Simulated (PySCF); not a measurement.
## Worked example: oscillator strength and radiative lifetime

Al(F)2(OH)(NH3) (AlF2H4NO), SMILES N.[OH][Al]([F])[F] (of its parts, which are bonded in the computed structure), neutral, multiplicity 1.

Geometry: r2SCAN-D4/def2-SVP. Other conformers were not sampled.

PySCF 2.14.0 with TDDFT-B3LYP/def2-SVPD puts the first singlet state with f over 0.02 at 7.22 eV (vertical), with the transition dipole (0.274, -0.310, 0.000) in atomic units.

Problem. Find the oscillator strength, the wavelength and the radiative lifetime that this transition would have in vacuum if emission retraced absorption.

Solution. 
|μ|² = 0.1712 au, so |μ| = 1.05 D. ΔE = 7.22/27.211 = 0.2653 hartree. f = (2/3) ΔE |μ|² = 0.030 (the program prints 0.030).
λ = 1239.84/7.22 = 172 nm; ν = 58233 cm⁻¹.
Einstein's coefficient A = 0.6670 ν² f s⁻¹ (ν in cm⁻¹) = 6.8e7 s⁻¹, so τ = 1/A = 15 ns. This state is S2; the lower singlet has f = 0.019. The figure is the radiative limit of this one transition; relaxation, internal conversion, crossing to triplets and a medium change what is measured.
